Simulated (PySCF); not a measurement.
Adiabatic ionisation energy: calculation against experiment

Energies: ωB97X-D3(BJ)/ma-def2-TZVP (PySCF, density fitting, integration grid level 2) on PBE0-D3(BJ)/def2-SVP structures. Zero-point energies come from unscaled PBE0-D3(BJ)/def2-SVP harmonic frequencies.

```csv
molecule,computed / eV,measured / eV,difference
"hydroxymethyl, [CH2]O (CH3O•, doublet)",7.61,7.56,0.05
CN(C)C=S (C3H7NS),8.08,8.16,-0.08
"3,3-dimethylcyclopropene, CC1(C)C=C1 (C5H8)",8.85,8.80,0.05
"methylamine, CN (CH5N)",8.98,8.90,0.08
"3,3,3-trifluoropropylamine, NCCC(F)(F)F (C3H6F3N)",9.10,9.30,-0.20
"1,2,3-triazine, c1cnnnc1 (C3H3N3)",9.22,9.30,-0.08
"tetrahydrofuran, C1CCOC1 (C4H8O)",9.28,9.40,-0.12
"ethanimine, CC=N (C2H5N)",9.43,9.55,-0.12
"dibromine, BrBr (Br2)",10.71,10.52,0.19
"methylene fluoride, FCF (CH2F2)",12.51,12.71,-0.20
```

Measured values: NIST Chemistry WebBook, evaluated or the median of agreeing entries. Mean signed difference -0.04 eV, mean absolute 0.12 eV, over these rows.

Task: What do calculation and experiment give for 2-bromopropane, `CC(C)Br` (C3H7Br)?

Result: Computed 10.18 eV, measured 10.10 eV.

Timing: 11 timed runs behind this (inputs of 2 to 13 atoms) took 34 s to 24 min of wall time each (median 11 min), on one thread of various Arm Neoverse processors. The hosts were shared with other jobs, which can slow a run.
